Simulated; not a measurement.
Ge4+, 28 electrons, occupied as [Ar] 3d10.

All-electron calculation, non-relativistic Kohn-Sham, r2SCAN, spin-polarised, spherical densities, point nucleus; meta-GGA in the generalised Kohn-Sham scheme. Program: a radial shooting solver on a logarithmic mesh with Libxc functionals.

Energy parts (eV):
total: -56413.665
kinetic: 56379.695
electron-nucleus: -133628.958
Hartree: 22953.354
exchange-correlation: -2117.755

Orbitals (lengths in bohr, moments of r in powers of bohr):
1s: occ. 2; eigenvalue (eV) -10883.04; <r> 0.04786; <r^4> 0.00002400
2s: occ. 2; eigenvalue (eV) -1397.758; <r> 0.2136; <r^4> 0.004995
2p: occ. 6; eigenvalue (eV) -1247.767; <r> 0.1852; <r^4> 0.003537
3s: occ. 2; eigenvalue (eV) -216.6670; <r> 0.6335; <r^4> 0.3424
3p: occ. 6; eigenvalue (eV) -166.3030; <r> 0.6498; <r^4> 0.4210
3d: occ. 10; eigenvalue (eV) -79.1519; <r> 0.7116; <r^4> 0.9008
4s: occ. 0; eigenvalue (eV) -49.9900; <r> 1.790; <r^4> 19.49
4p: occ. 0; eigenvalue (eV) -39.0937; <r> 2.030; <r^4> 33.01

The highest occupied level is 3d at -79.152 eV. The electron density at the nucleus is 2.247e+04 e/bohr^3. Summed over all electrons, <r^2> = 10.61 bohr^2, which gives a Langevin (diamagnetic) susceptibility term of -8.41 x 10^-6 cm^3/mol. Virial ratio -V/T = 2.00060.

Run on one thread of a shared host, so times are rough (Arm Neoverse N1): 0.2 s of CPU time, 0.2 s wall, 12 iterations on 2476 mesh points.
